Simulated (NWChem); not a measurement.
|  | SMILES | formula | geometry optimised at |
|---|---|---|---|
| A | N#C[C@@H](F)[SiH3] | C2H4FNSi | PBE0/def2-SVP |
| B | F[Si@H]1C=NC1 | C2H4FNSi | PBE0/def2-SVP |
| C | F[Si@@H](C#C)N | C2H4FNSi | PBE0/def2-SVP |
| D | [Cl][In] | InCl, singlet | PBE0/def2-SVP |

**Question.** Rank by dipole moment, lowest first, as NWChem gives it at B3LYP/def2-SVP; def2 core potentials past Kr. Flexible species stand in one conformer each, which need not be the lowest.

**Answer.** B (0.79 D), C (2.06 D), D (3.06 D), A (3.31 D)
